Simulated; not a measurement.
C₆H₁₃N₂, charge -1, singlet, geometry from GFN2-xTB (a state made from the parent by changing its charge) (a gas-phase anion, which may not be bound at this level); PBE/STO-3G.

The program was given this input:
Input:
```yaml
crystal:
  periodic: [false, false, false]
  atoms:
    - {symbol: C, position_ang: [2.74901732, 0.20059176, 0.47162256]}
    - {symbol: C, position_ang: [1.37774268, 0.30187835, -0.19698174]}
    - {symbol: N, position_ang: [1.43394256, 0.84588122, -1.38567019]}
    - {symbol: N, position_ang: [0.42742750, -0.18797426, 0.57377218]}
    - {symbol: C, position_ang: [-0.95517514, -0.23427438, 0.19940476]}
    - {symbol: C, position_ang: [-1.23936253, -1.11618671, -1.04288859]}
    - {symbol: C, position_ang: [-1.68995621, -0.88282262, 1.39404339]}
    - {symbol: C, position_ang: [-1.59192643, 1.16107376, -0.02318718]}
    - {symbol: H, position_ang: [3.24721346, 1.16939265, 0.45257520]}
    - {symbol: H, position_ang: [3.37421879, -0.51099719, -0.06899904]}
    - {symbol: H, position_ang: [2.62929872, -0.13432790, 1.49938523]}
    - {symbol: H, position_ang: [0.51490875, 0.90487194, -1.83189238]}
    - {symbol: H, position_ang: [-0.74286950, -0.70879924, -1.91961954]}
    - {symbol: H, position_ang: [-0.84751480, -2.11733855, -0.87003258]}
    - {symbol: H, position_ang: [-2.31175744, -1.18233958, -1.24188820]}
    - {symbol: H, position_ang: [-1.52967732, -0.28320210, 2.28691874]}
    - {symbol: H, position_ang: [-2.76178115, -0.96483134, 1.20403838]}
    - {symbol: H, position_ang: [-1.28175581, -1.87421361, 1.57561228]}
    - {symbol: H, position_ang: [-1.11246292, 1.66920956, -0.85564952]}
    - {symbol: H, position_ang: [-2.66195125, 1.07727425, -0.22825414]}
    - {symbol: H, position_ang: [-1.44749812, 1.76839117, 0.86901238]}
basis:
  gaussian:
    orbitals: STO-3G
hamiltonian:
  xc: pbe
total_charge: -1
```

Problem. What does the program print? Leave out banner, timings and long lists.

Solution. 
```
Functional definition: PBE
755 factors; integrals over basis functions are off by at most 3.1e-5 eV
mean field evaluation 1: about -9277.8009 eV, gradient 3.5e1 eV
mean field evaluation 2: about -9264.9735 eV, gradient 7.4e1 eV
mean field evaluation 4: about -9281.4950 eV, gradient 3.4e0 eV
mean field evaluation 8: about -9281.2979 eV, gradient 6.3e-2 eV
mean field evaluation 16: about -9281.2980 eV, gradient 2.2e-5 eV
mean field -9281.29795188 eV, -341.0814086419 hartree, gradient 2.2e-5 eV, S^2 0.000000; 0 other end points of the search recorded, 0 dependent functions left out
reference -9281.29798289 eV, -341.0814097815 hartree; 32, 32 occupied and 21, 21 virtual orbitals, 755 factors
Total energy: -9281.29798289 eV, -341.0814097815 hartree
```
